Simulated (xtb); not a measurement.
xtb input (GFN2-xTB):

```bash
xtb mol.xyz --gfn 2 --ohess tight --chrg -1 --uhf 0
```
mol.xyz:
```
13

Si     2.02730021    -0.23684891    -0.04508661
C      0.19245411    -0.00175878     0.01459877
C     -0.65612212    -0.88030197     0.54000281
C     -2.03027427    -0.40342967     0.29859824
C     -1.91137182     0.97766205    -0.38279082
C     -0.55346700     1.09055704    -0.53293144
H      2.65003119    -0.18866813    -1.40218728
H      2.72247405     0.88488236     0.72143362
H      2.45342704    -1.46845352     0.63475371
H     -0.43655217    -1.88003959     1.01134974
H     -2.61673415    -0.27935317     1.27499149
H     -2.71423242    -1.05684124    -0.31467946
H     -0.12457845     1.99949722    -1.01465412
```

Output:

```
           -------------------------------------------------
          |                Calculation Setup                |
           -------------------------------------------------

           -------------------------------------------------
          |                 G F N 2 - x T B                 |
           -------------------------------------------------

        Reference                      10.1021/acs.jctc.8b01176
      * Hamiltonian:
        H0-scaling (s, p, d)           1.850000    2.230000    2.230000
        zeta-weighting                 0.500000
      * Dispersion:
        s8                             2.700000
        a1                             0.520000
        a2                             5.000000
        s9                             5.000000
      * Repulsion:
        kExp                           1.500000    1.000000
        rExp                           1.000000
      * Coulomb:
        alpha                          2.000000
        third order                    shell-resolved
        anisotropic                    true
        a3                             3.000000
        a5                             4.000000
        cn-shift                       1.200000
        cn-exp                         4.000000
        max-rad                        5.000000

          ...................................................
          :                      SETUP                      :
          :.................................................:
          :  # basis functions                  37          :
          :  # atomic orbitals                  36          :
          :  # shells                           20          :
          :  # electrons                        32          :
          :  max. iterations                   250          :
          :  Hamiltonian                  GFN2-xTB          :
          :  restarted?                      false          :
          :  GBSA solvation                  false          :
          :  PC potential                    false          :
          :  electronic temp.          300.0000000     K    :
          :  accuracy                    1.0000000          :
          :  -> integral cutoff          0.2500000E+02      :
          :  -> integral neglect         0.1000000E-07      :
          :  -> SCF convergence          0.1000000E-05 Eh   :
          :  -> wf. convergence          0.1000000E-03 e    :
          :  Broyden damping             0.4000000          :
          :  net charge                         -1          :
          :  unpaired electrons                  0          :
          ...................................................

 iter      E             dE          RMSdq      gap      omega  full diag
   1    -16.1377071 -0.161377E+02  0.525E+00    2.70       0.0  T
   2    -16.0864130  0.512941E-01  0.439E+00    0.15       1.0  T
   3    -16.2431417 -0.156729E+00  0.243E+00    2.51       1.0  T
   4    -16.2860985 -0.429568E-01  0.112E+00    1.67       1.0  T
   5    -16.2882151 -0.211660E-02  0.639E-01    1.62       1.0  T
   6    -16.2889267 -0.711644E-03  0.375E-01    1.49       1.0  T
[...]

 * 4 distinct bonds (by element types)

   Z      Z             #   av. dist./Å        max./Å        min./Å
   1 H    6 C           4     1.0933049     1.0991985     1.0848679
   6 C    6 C           2     1.3575179     1.3602833     1.3547525
   1 H   14 Si          3     1.4821768     1.4823879     1.4820532
   6 C   14 Si          1     1.8508814     1.8508814     1.8508814

           -------------------------------------------------
          |               Frequency Printout                |
           -------------------------------------------------
 projected vibrational frequencies (cm⁻¹)
eigval :       -0.00    -0.00    -0.00     0.00     0.00     0.00
eigval :       55.52   160.60   191.35   294.19   459.12   487.18
eigval :      494.87   589.27   678.07   740.28   748.86   814.88
eigval :      835.27   842.35   853.13   878.53   923.41   996.50
eigval :     1054.20  1080.90  1190.14  1193.57  1220.80  1393.41
eigval :     1442.77  1565.69  2040.71  2055.52  2090.63  2850.70
eigval :     2883.56  2931.10  2973.56
 reduced masses (amu)
   1: 12.53   2: 15.50   3: 19.62   4: 18.16   5: 13.02   6: 11.77   7:  1.76   8:  9.73
   9: 11.10  10:  6.28  11: 18.06  12:  7.02  13:  6.21  14:  8.61  15:  2.15  16:  6.84
  17: 11.30  18:  3.28  19:  2.36  20:  4.34  21:  1.83  22: 11.83  23:  9.52  24:  5.66
  25:  2.28  26: 10.36  27:  5.59  28:  5.19  29:  6.24  30: 11.02  31:  2.56  32: 11.36
  33:  2.02  34:  2.02  35:  1.39  36:  1.97  37:  1.47  38:  1.80  39:  1.82
 IR intensities (km·mol⁻¹)
   1:  4.18   2:  6.11   3:  6.36   4:  6.65   5:  6.43   6:  9.38   7:  1.07   8:  0.31
Molecule has the following symmetry elements: (sigma)
It seems to be the Cs point group
   9:  1.40  10: 21.98  11:  7.35  12: 33.18  13: 68.81  14: 47.76  15:  2.39  16:  3.28
  17: 23.70  18:475.14  19:282.71  20:  0.13  21:169.26  22:116.48  23: 12.23  24:  1.84
  25:  1.55  26:  1.82  27:  0.25  28:  0.88  29: 18.11  30:  5.98  31:  0.44  32: 84.28
  33:674.70  34:629.52  35:274.37  36:139.20  37:230.26  38:321.25  39:139.22
 Raman intensities (Ä⁴*amu⁻¹)
   1:  0.00   2:  0.00   3:  0.00   4:  0.00   5:  0.00   6:  0.00   7:  0.00   8:  0.00
   9:  0.00  10:  0.00  11:  0.00  12:  0.00  13:  0.00  14:  0.00  15:  0.00  16:  0.00
  17:  0.00  18:  0.00  19:  0.00  20:  0.00  21:  0.00  22:  0.00  23:  0.00  24:  0.00
  25:  0.00  26:  0.00  27:  0.00  28:  0.00  29:  0.00  30:  0.00  31:  0.00  32:  0.00
  33:  0.00  34:  0.00  35:  0.00  36:  0.00  37:  0.00  38:  0.00  39:  0.00
 output can be read by thermo (or use thermo option).
 writing <g98.out> molden fake output.
 recommended (thermochemical) frequency scaling factor: 1.0
           -------------------------------------------------
          |             Thermodynamic Functions             |
           -------------------------------------------------

cs  symmetry found (for desy threshold:  0.10E+00) used in thermo

          ...................................................
          :                      SETUP                      :
          :.................................................:
          :  # frequencies                          33      :
          :  # imaginary freq.                       0      :
          :  linear?                             false      :
          :  only rotor calc.                    false      :
          :  symmetry                               cs      :
          :  rotational number                       1      :
          :  scaling factor                  1.0000000      :
          :  rotor cutoff                   50.0000000 cm⁻¹ :
          :  imag. cutoff                  -20.0000000 cm⁻¹ :
          :.................................................:

    mode    ω/cm⁻¹     T·S(HO)/kcal·mol⁻¹    T·S(FR)/kcal·mol⁻¹   T·S(vib)
   ------------------------------------------------------------------------
       1     55.52    -1.37461 ( 60.32%)    -1.02512 ( 39.68%)    -1.23593
       2    160.60    -0.75812 ( 99.07%)    -0.71073 (  0.93%)    -0.75768
       3    191.35    -0.66031 ( 99.54%)    -0.65885 (  0.46%)    -0.66031
       4    294.19    -0.43224 ( 99.92%)    -0.53147 (  0.08%)    -0.43232
   ------------------------------------------------------------------------

   temp. (K)  partition function   enthalpy   heat capacity  entropy
                                   cal/mol     cal/K/mol   cal/K/mol   J/K/mol
 298.15  VIB   31.3                 2631.483     19.571     15.205
         ROT  0.178E+06              888.752      2.981     27.010
         INT  0.559E+07             3520.236     22.551     42.215
         TR   0.899E+27             1481.254      4.968     39.553
         TOT                        5001.4897    27.5196    81.7684   342.1190

       T/K    H(0)-H(T)+PV         H(T)/Eh          T*S/Eh         G(T)/Eh
   ------------------------------------------------------------------------
    298.15    0.797038E-02    0.968431E-01    0.388508E-01    0.579923E-01
   ------------------------------------------------------------------------

         :::::::::::::::::::::::::::::::::::::::::::::::::::::
         ::                  THERMODYNAMIC                  ::
         :::::::::::::::::::::::::::::::::::::::::::::::::::::
         :: total free energy         -16.005583235683 Eh   ::
         ::.................................................::
         :: total energy              -16.063575576548 Eh   ::
         :: zero point energy           0.088872761689 Eh   ::
         :: G(RRHO) w/o ZPVE           -0.030880420824 Eh   ::
         :: G(RRHO) contrib.            0.057992340865 Eh   ::
         :::::::::::::::::::::::::::::::::::::::::::::::::::::

optimized geometry written to: xtbopt.xyz

           -------------------------------------------------
Note: The following floating-point exceptions are signalling: IEEE_UNDERFLOW_FLAG IEEE_DENORMAL
normal termination of xtb
          | TOTAL ENERGY              -16.063575576548 Eh   |
          | TOTAL ENTHALPY            -15.966732433611 Eh   |
          | TOTAL FREE ENERGY         -16.005583235683 Eh   |
          | GRADIENT NORM               0.000134379302 Eh/α |
          | HOMO-LUMO GAP               1.484763642573 eV   |
           -------------------------------------------------

------------------------------------------------------------------------
------------------------------------------------------------------------
 total:
 SCF:
 ANC optimizer:
 analytical hessian:
```

It need not be the lowest isomer of its formula. Whether it binds its extra electron was not tested at this geometry.
